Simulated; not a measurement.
Results of a calculation; reference values are marked as such.
Isoelectronic series with 18 electrons, all held in the configuration [Ar], which need not be the ground one along the series. Code: a radial shooting solver on a logarithmic mesh with Libxc functionals. Model: Dirac Kohn-Sham, BLYP, spin-unpolarised, spherical densities, finite nucleus; Fermi nuclear charge, rms radius of each element as measured or else 0.836 A^(1/3) + 0.57 fm. Total energies (hartree) and mean radii <r> (bohr):

ion,E (hartree),3p3/2,3p1/2,3s1/2,2p3/2
Ar,-529.43808,1.672,1.661,1.405,0.3776
Fe8+,-1252.26085,0.7616,0.7554,0.7474,0.2361
Se16+,-2301.38409,0.5058,0.4993,0.5100,0.1712
Mo24+,-3686.67809,0.3795,0.3722,0.3859,0.1340
Sn32+,-5422.40878,0.3034,0.2952,0.3088,0.1100
Ce40+,-7527.8051,0.2524,0.2431,0.2560,0.09304
Dy48+,-10028.3160,0.2157,0.2052,0.2171,0.08050
W56+,-12957.8241,0.1880,0.1761,0.1872,0.07081
Pb64+,-16361.5855,0.1662,0.1529,0.1632,0.06308
Th72+,-20300.8305,0.1487,0.1338,0.1434,0.05677
Cf80+,-24863.1460,0.1342,0.1176,0.1266,0.05151
Sg88+,-30172.8588,0.1220,0.1033,0.1119,0.04704
Fl96+,-36418.3826,0.1116,0.09056,0.09880,0.04321

Time and hardware: 13 timed runs behind this needed 0.05 to 0.06 s of wall time each (median 0.05 s), on one thread (processor not recorded).
